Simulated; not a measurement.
Reactions of `C[O][Al]([NH2])[SH]`.

Calculated with an electronic-structure code (gas phase, PBE0-D4/def2-TZVP geometries, no zero-point term in ΔE). CCSD(T)/CBS adds triple-zeta CCSD(T) − MP2 to the extrapolated MP2 energy (def2 sets, frozen cores). This one scheme is used for every species. Functionals use def2-TZVPP. Open shells (•) are unrestricted, without spin–orbit coupling. def2 core potentials past Kr. For Sb, Sc, Ta outer-core shells are correlated without core-valence functions, which leaves a few kJ/mol of doubt a bond. Scalar relativity is left out up to krypton. Each species was taken in one conformer, which may not be the lowest.

| reaction | ωB97X-V (kJ/mol) | PBE0-D4 (kJ/mol) | B2PLYP (kJ/mol) | ωB97M-V (kJ/mol) | CCSD(T)/CBS(def2) (kJ/mol) |
| --- | --- | --- | --- | --- | --- |
| `C[O][Al]([NH2])[SH]` + NH₃ → `[NH2][Al]([NH2])[SH]` + CH₃OH | 48 | 46 | 49 | 47 | 47 |
| `C[O][Al]([NH2])[SH]` + H₂ → `C[O][AlH][NH2]` + H₂S | 87 | 92 | 86 | 88 | 93 |
| `C[O][Al]([NH2])[SH]` + `[CH3][Ta]([NH2])([F])=[S]` → `[CH3][Al]([NH2])[SH]` + `C[O][Ta]([NH2])([F])=[S]` | -40 | -39 | -38 | -37 | -34 |
| `C[O][Al]([NH2])[SH]` + SiH₄ → `C[O][Al]([NH2])[SiH3]` + H₂S | 101 | 94 | 105 | 106 | 104 |
| `C[O][Al]([NH2])[SH]` → `C[O][Al][NH2]`• + `[SH]`• | 416 | 401 | 396 | 422 | 416 |
| `C[O][Al]([NH2])[SH]` + `[OH][Sc]([Cl])[Cl]` → `[NH2][Al]([SH])[Cl]` + `C[O][Sc]([OH])[Cl]` | -1 | -1 | -1 | 0 | -4 |
| `C[O][Al]([NH2])[SH]` + CH₄ → `C[O][Al]([CH3])[NH2]` + H₂S | 115 | 117 | 116 | 113 | 116 |
| `C[O][Al]([NH2])[SH]` + `FC[SiH]([SiH3])Cl` → `[NH2][Al]([SH])[CH2]F` + `CO[SiH]([SiH3])Cl` | 30 | 31 | 30 | 28 | 30 |
| `C[O][Al]([NH2])[SH]` + `[NH2][SbH][NH2]` → `C[O][Al]([NH2])[NH2]` + `[NH2][SbH][SH]` | -33 | -36 | -37 | -36 | -36 |
| `C[O][Al]([NH2])[SH]` + `CN[Si](O)(F)Cl` → `[NH2][Al]([OH])[SH]` + `CN[Si](F)(Cl)OC` | -5 | -3 | -3 | -5 | -6 |

Largest T1 diagnostic: 0.020, for `[CH3][Ta]([NH2])([F])=[S]`.

Wall-clock times of runs on species here (2 to 14 atoms): PBE0-D4/def2-TZVPP single point (28 runs), 0.05 to 5.5 s each on 2 to 4 threads, plus one NVIDIA H100 GPU for 2 of the runs; PBE0-D4/def2-TZVP vibrational analysis (22 runs), 0.15 s to 3.5 min each on 2 to 4 threads, plus one NVIDIA H100 GPU for one of the runs. They ran on various AMD EPYC, Arm Neoverse and Intel Xeon processors (where recorded). Some hosts and some GPUs were shared, so the times are rough. The program was a development build.
